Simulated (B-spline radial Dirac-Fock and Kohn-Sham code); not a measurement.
# Photoabsorption cross section of Es³⁺ by shell

System: Es³⁺ in the configuration [Rn] 5f10.

Method: independent-particle photoionisation in a Dirac-Hartree-Slater potential with a Latter tail, all multipoles, thresholds from Dirac-Fock ΔSCF. Computed with a radial atomic solver.

Computed thresholds (eV): K 138429.7, L1 26829.5, L2 25901.7, L3 20420.2, M1 7026.3, M2 6604.3, M3 5307.0, M4 4656.7, M5 4408.3, N1 1926.3, N2 1731.1, N3 1377.6, N4 1070.7, N5 1007.6, N6 601.8, N7 584.9, O1 476.3, O2 394.7, O3 305.6, O4 184.0, O5 170.6, O6 39.67, O7 37.70, P1 96.40, P2 69.49, P3 53.94.

| photon energy (eV) | total (b) | K (%) | L (%) | M (%) | N (%) | O (%) | P (%) |
| --- | --- | --- | --- | --- | --- | --- | --- |
| 140 | 5.802e+06 | – | – | – | – | 92.5 | 7.5 |
| 219 | 1.284e+06 | – | – | – | – | 86.9 | 13.1 |
| 237 | 876400 | – | – | – | – | 83.3 | 16.7 |
| 271 | 585500 | – | – | – | – | 80.0 | 20.0 |
| 286 | 551400 | – | – | – | – | 80.5 | 19.5 |
| 305 | 544200 | – | – | – | – | 82.1 | 17.9 |
| 647 | 2.196e+06 | – | – | – | 66.2 | 32.3 | 1.6 |
| 903 | 3.440e+06 | – | – | – | 85.0 | 14.4 | 0.6 |
| 917 | 3.354e+06 | – | – | – | 84.9 | 14.4 | 0.6 |
| 1890 | 1.114e+06 | – | – | – | 85.8 | 13.6 | 0.7 |
| 2230 | 797000 | – | – | – | 85.4 | 13.9 | 0.7 |
| 3190 | 360100 | – | – | – | 84.0 | 15.1 | 0.9 |
| 4480 | 375300 | – | – | 56.4 | 36.1 | 7.0 | 0.5 |
| 5820 | 317400 | – | – | 72.4 | 22.6 | 4.7 | 0.4 |
| 8720 | 127900 | – | – | 74.4 | 20.6 | 4.5 | 0.4 |
| 11100 | 69860 | – | – | 74.4 | 20.4 | 4.7 | 0.5 |
| 12500 | 51700 | – | – | 74.3 | 20.4 | 4.8 | 0.5 |
| 12700 | 49660 | – | – | 74.3 | 20.4 | 4.8 | 0.5 |
| 14500 | 35430 | – | – | 74.2 | 20.4 | 4.8 | 0.6 |
| 24000 | 22090 | – | 56.1 | 32.5 | 8.9 | 2.2 | 0.3 |
| 24700 | 20440 | – | 56.0 | 32.6 | 8.9 | 2.2 | 0.3 |
| 83600 | 1426 | – | 74.7 | 18.6 | 5.1 | 1.3 | 0.2 |
| 109000 | 704.2 | – | 74.8 | 18.5 | 5.1 | 1.3 | 0.2 |
| 137000 | 383.2 | – | 74.9 | 18.4 | 5.1 | 1.3 | 0.2 |

Run: 11 s of CPU time on 1 thread of AMD EPYC 7R43 64-Core Processor (shared host), peak memory 0.48 GiB.
